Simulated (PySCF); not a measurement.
C3H6OSi, SMILES [SiH2]1C(=O)CC1.

The structure is a stationary point at PBE-D3(BJ)/def2-SVP. The geometry has at least one imaginary mode, so it is a saddle point at that level. The structure was generated by enumeration, and PubChem lists no compound with its InChIKey, so it may never have been made.

Two levels are set side by side: TDA-PBE/def2-SVPD (PySCF) and TDA-PBE0/def2-SVPD (PySCF). Vertical, same geometry. The lowest singlet is HOMO→LUMO 99 % with PBE and HOMO→LUMO 98 % with the other functional; states are paired by order. Differences are taken from unrounded values.

```json
[
 {"quantity": "lowest singlet excitation (eV)", "TDA-PBE": "3.07"},
 {"quantity": "lowest triplet excitation (TDA) (eV)", "TDA-PBE": "2.40"},
 {"quantity": "first bright state (f over 0.05) (eV)", "TDA-PBE": "4.73"},
 {"quantity": "its oscillator strength", "TDA-PBE": "0.06"}
]
```

Problem. These are the TDA-PBE values. What does TDA-PBE0 give? (An estimate is asked for; the answer gives what the named calculation found.)

Solution. 
| quantity | TDA-PBE0 | TDA-PBE minus TDA-PBE0 |
|---|---|---|
| lowest singlet excitation (eV) | 3.21 | -0.13 |
| lowest triplet excitation (TDA) (eV) | 2.49 | -0.09 |
| first bright state (f over 0.05) (eV) | 5.47 | -0.74 |
| its oscillator strength | 0.07 | -0.01 |

Functionals without exact exchange tend to place singlet excitations lower, as here. Differences between two approximate levels are no errors against the true value.

Rough cost on one machine, each run with all the roots and properties that it gave: TDA-PBE0 against TDA-PBE about 3 times.
